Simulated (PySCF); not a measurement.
**Assignment exercise: C5H7NOSi**

Mapped SMILES: `[N:1]#[C:2][C:3]1=[CH:4][CH2:5][SiH2:6][O:7][CH2:8]1`; H(Xn) means a hydrogen on atom n.

Equivalent nuclei averaged, relativity neglected, a single conformation, in vacuum. Coordinates at the GFN2-xTB level; σ from GIAO-PBE0/pcSseg-1; PySCF.

δ = σ(ref) − σ, references computed at the same level: TMS for ¹³C, ¹H.

Q: Assign these signals to the numbered atoms. ¹³C{¹H} NMR (computed): δ 155.5, 123.0, 121.8, 66.7, 16.2.

A: 
| δ (ppm) | atoms | environment | reason |
| --- | --- | --- | --- |
| 155.5 | C4 | alkene CH | an sp2 carbon of a C=C bond |
| 123.0 | C2 | nitrile carbon | C≡N carbons fall here, among the sp2 signals but without a proton |
| 121.8 | C3 | fully substituted alkene carbon | as expected for a trigonal carbon in a double bond |
| 66.7 | C8 | allylic sp3 CH2 bonded to O | the inductive effect lowers its shielding |
| 16.2 | C5 | allylic sp3 CH2 bonded to Si | – |

C2 and C3 lie closer than the usual error of such a calculation, so a measured spectrum could show them in the other order.

Q: Assign these signals to the numbered atoms. ¹H NMR (400 MHz, computed): δ 7.37 (t, 1H), 4.89 (m, 2H), 4.74 (s, 2H), 1.84 (m, 2H).

A: 
7.37 → H(C4), hydrogen on an alkene CH: olefinic region
4.89 → H(Si6), hydrogen on a silicon bonded to C, O, in a 6-membered ring
4.74 → H(C8), hydrogen on an allylic sp3 CH2 bonded to O: its carbon carries O, which withdraws density
1.84 → H(C5), hydrogen on an allylic sp3 CH2 bonded to Si: allylic position

Shifts are as computed. Against solution values, carbons near 30 ppm lie about +3 ppm off and those near 130 ppm about +5 ppm. Of 1211 compounds with measured shifts, 218 miss one by over three times the rms of a fit or turn the order of signals round; such compounds aren't used in these exercises. Multiplicities follow the n + 1 count of equivalent neighbours, as no J values were calculated; m marks all less simple cases, F and P coupling included.

Run time: the PBE0/pcSseg-1 NMR shielding run behind this (15 atoms in its input) needed 95 s of wall time on one thread of Intel Xeon at 2.5 GHz, with a peak memory of 0.8 GiB. The host was shared with other jobs, which can slow a run.
